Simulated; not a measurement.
Results of a calculation; reference values are marked as such.
These are the eigenvalues of the occupied orbitals of an atom or ion with whole-number occupations (hartree). Code: a radial shooting solver on a logarithmic mesh with Libxc functionals. Model: scalar-relativistic Kohn-Sham, PBE, spin-polarised, spherical densities, finite nucleus; Fermi nuclear charge, rms radius of each element as measured or else 0.836 A^(1/3) + 0.57 fm.

1s up: -4503.327
1s down: -4503.326
2s up: -859.9652
2s down: -859.9462
2p up: -711.9062
2p down: -711.8898
3s up: -228.5833
3s down: -228.5751
3p up: -187.6673
3p down: -187.6583
3d up: -153.2248
3d down: -153.2103
4s up: -68.66770
4s down: -68.65052
4p up: -55.27445
4p down: -55.25868
4d up: -42.17360
4d down: -42.15489
4f up: -28.46228
4f down: -28.44210
5s up: -25.07242
5s down: -24.99127
5p up: -20.71412
5p down: -20.62172
5d up: -16.11699
5d down: -16.02165

Which element is it, and in what charge state? The configuration may be excited. Open shells, if any, are filled with parallel spins first.

Answer. Z = 94, plutonium, charge +18: Pu18+ in [Xe] 4f14 5d8. The list shows which subshells hold electrons but not how many an open one holds; the 1s level, -4503.3 hartree, gives Z - s = 94.9 by -(Z - s)^2/2, which with screening and relativity narrows Z to a few neighbours, and the depths of the outer levels then fix element, charge and occupations together.

Run time: the run behind this took 0.28 s (wall time) on one thread (processor not recorded).
